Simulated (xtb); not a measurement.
xtb input (GFN2-xTB):

```bash
xtb mol.xyz --gfn 2 --sp --chrg -1 --uhf 1
```
mol.xyz:
```
3

Te     0.00000000     0.00000000     0.00000000
Cl     0.00000000     0.00000000     2.60950906
Cl    -0.00000000    -0.00000000    -2.60950906
```

Output:

```
-----------------------------------------------------------
     |                   =====================                   |
     |                           x T B                           |
     |                   =====================                   |
     |                         S. Grimme                         |
     |          Mulliken Center for Theoretical Chemistry        |
     |                    University of Bonn                     |
      -----------------------------------------------------------

   xtb is free software: you can redistribute it and/or modify it under
   the terms of the GNU Lesser General Public License as published by
   the Free Software Foundation, either version 3 of the License, or
   (at your option) any later version.

   xtb is distributed in the hope that it will be useful,
   but WITHOUT ANY WARRANTY; without even the implied warranty of
   MERCHANTABILITY or FITNESS FOR A PARTICULAR PURPOSE.  See the
   GNU Lesser General Public License for more details.

   Cite this work as:
   * C. Bannwarth, E. Caldeweyher, S. Ehlert, A. Hansen, P. Pracht,
     J. Seibert, S. Spicher, S. Grimme, WIREs Comput. Mol. Sci., 2020, 11,
     e01493. DOI: 10.1002/wcms.1493

   for GFN2-xTB:
   * C. Bannwarth, S. Ehlert and S. Grimme., J. Chem. Theory Comput., 2019,
     15, 1652-1671. DOI: 10.1021/acs.jctc.8b01176
   for GFN1-xTB:
   * S. Grimme, C. Bannwarth, P. Shushkov, J. Chem. Theory Comput., 2017,
     13, 1989-2009. DOI: 10.1021/acs.jctc.7b00118
   for GFN0-xTB:
   * P. Pracht, E. Caldeweyher, S. Ehlert, S. Grimme, ChemRxiv, 2019, preprint.
     DOI: 10.26434/chemrxiv.8326202.v1
   for GFN-FF:
   * S. Spicher and S. Grimme, Angew. Chem. Int. Ed., 2020, 59, 15665-15673.
     DOI: 10.1002/anie.202004239

   for ALPB and GBSA implicit solvation:
   * S. Ehlert, M. Stahn, S. Spicher, S. Grimme, J. Chem. Theory Comput.,
     2021, 17, 4250-4261. DOI: 10.1021/acs.jctc.1c00471

   for ddCOSMO and CPCM-X implicit solvation:
   * M. Stahn, S. Ehlert, S. Grimme, J. Phys. Chem. A,
     2023, XX, XXXX-XXXX. DOI: 10.1021/acs.jpca.3c04382

   for DFT-D4:
   * E. Caldeweyher, C. Bannwarth and S. Grimme, J. Chem. Phys., 2017,
     147, 034112. DOI: 10.1063/1.4993215
   * E. Caldeweyher, S. Ehlert, A. Hansen, H. Neugebauer, S. Spicher,
     C. Bannwarth and S. Grimme, J. Chem. Phys., 2019, 150, 154122.
     DOI: 10.1063/1.5090222
   * E. Caldeweyher, J.-M. Mewes, S. Ehlert and S. Grimme, Phys. Chem. Chem. Phys.
     2020, 22, 8499-8512. DOI: 10.1039/D0CP00502A

   for sTDA-xTB:
   * S. Grimme and C. Bannwarth, J. Chem. Phys., 2016, 145, 054103.
     DOI: 10.1063/1.4959605

   in the mass-spec context:
   * V. Asgeirsson, C. Bauer and S. Grimme, Chem. Sci., 2017, 8, 4879.
[...]
       ...                                ...                  ...
        27                          0.9054408              24.6383
      -------------------------------------------------------------
                  HL-Gap            0.1425244 Eh            3.8783 eV
             Fermi-level           -0.1568459 Eh           -4.2680 eV

 SCC (total)                   0 d,  0 h,  0 min,  0.006 sec
 SCC setup                      ...        0 min,  0.000 sec (  2.126%)
 Dispersion                     ...        0 min,  0.000 sec (  0.782%)
 classical contributions        ...        0 min,  0.000 sec (  0.387%)
 integral evaluation            ...        0 min,  0.001 sec ( 16.642%)
 iterations                     ...        0 min,  0.004 sec ( 56.648%)
 molecular gradient             ...        0 min,  0.001 sec ( 20.639%)
 printout                       ...        0 min,  0.000 sec (  2.393%)

         :::::::::::::::::::::::::::::::::::::::::::::::::::::
         ::                     SUMMARY                     ::
         :::::::::::::::::::::::::::::::::::::::::::::::::::::
         :: total energy             -12.469900712993 Eh    ::
         :: gradient norm              0.008587040918 Eh/a0 ::
         :: HOMO-LUMO gap              3.878286164680 eV    ::
         ::.................................................::
         :: SCC energy               -12.470263446545 Eh    ::
         :: -> isotropic ES            0.116667579203 Eh    ::
         :: -> anisotropic ES         -0.002348647652 Eh    ::
         :: -> anisotropic XC         -0.001664907299 Eh    ::
         :: -> dispersion             -0.002402635710 Eh    ::
         :: repulsion energy           0.000362733552 Eh    ::
         :: add. restraining           0.000000000000 Eh    ::
         :: total charge              -1.000000000000 e     ::
         :::::::::::::::::::::::::::::::::::::::::::::::::::::

           -------------------------------------------------
          |                Property Printout                |
           -------------------------------------------------

    * Orbital Energies and Occupations

         #    Occupation            Energy/Eh            Energy/eV
      -------------------------------------------------------------
         1        2.0000           -0.8749633             -23.8090
         2        2.0000           -0.8728470             -23.7514
         3        2.0000           -0.6535712             -17.7846
         4        2.0000           -0.2945731              -8.0157
         5        2.0000           -0.2570614              -6.9950
         6        2.0000           -0.2570614              -6.9950
         7        2.0000           -0.2523656              -6.8672
         8        2.0000           -0.2523656              -6.8672
         9        2.0000           -0.2409061              -6.5554
        10        1.5000           -0.1924770              -5.2376
        11        1.5000           -0.1924770              -5.2376 (HOMO)
Note: The following floating-point exceptions are signalling: IEEE_UNDERFLOW_FLAG IEEE_DENORMAL
normal termination of xtb
        12                         -0.0499526              -1.3593 (LUMO)
        13                          0.1513456               4.1183
        14                          0.1513456               4.1183
        15                          0.2251008               6.1253
        16                          0.2251008               6.1253
        17                          0.2259807               6.1492
        18                          0.2259807               6.1492
        19                          0.2259831               6.1493
        20                          0.2259831               6.1493
        21                          0.2277046               6.1962
        22                          0.2277046               6.1962
       ...                                ...                  ...
        27                          0.9054408              24.6383
      -------------------------------------------------------------
                  HL-Gap            0.1425244 Eh            3.8783 eV
             Fermi-level           -0.1568459 Eh           -4.2680 eV

     #   Z          covCN         q      C6AA      α(0)
     1  52 Te       1.492     0.099   415.806    37.788
     2  17 Cl       0.746    -0.549   117.312    16.567
     3  17 Cl       0.746    -0.549   117.312    16.567

 Mol. C6AA /au·bohr⁶  :       1756.431902
 Mol. C8AA /au·bohr⁸  :     118494.558716
 Mol. α(0) /au        :         70.922990

Wiberg/Mayer (AO) data.
largest (>0.10) Wiberg bond orders for each atom

 ---------------------------------------------------------------------------
     #   Z sym  total        # sym  WBO       # sym  WBO       # sym  WBO
 ---------------------------------------------------------------------------
     1  52 Te   1.309 --     3 Cl   0.655     2 Cl   0.655
     2  17 Cl   0.731 --     1 Te   0.655
     3  17 Cl   0.731 --     1 Te   0.655
 ---------------------------------------------------------------------------

Topologies differ in total number of bonds
Writing topology from bond orders to xtbtopo.mol

molecular dipole:
                 x           y           z       tot (Debye)
 q only:        0.000       0.000      -0.000
   full:        0.000       0.000       0.000       0.000
molecular quadrupole (traceless):
                xx          xy          yy          xz          yz          zz
 q only:       13.361       0.000      13.361       0.000       0.000     -26.722
  q+dip:       15.171       0.000      15.171      -0.000       0.000     -30.342
   full:       14.886      -0.000      14.886      -0.000       0.000     -29.772

           -------------------------------------------------
          | TOTAL ENERGY              -12.469900712993 Eh   |
          | GRADIENT NORM               0.008587040918 Eh/α |
          | HOMO-LUMO GAP               3.878286164680 eV   |
           -------------------------------------------------

------------------------------------------------------------------------
------------------------------------------------------------------------
 total:
 SCF:
```
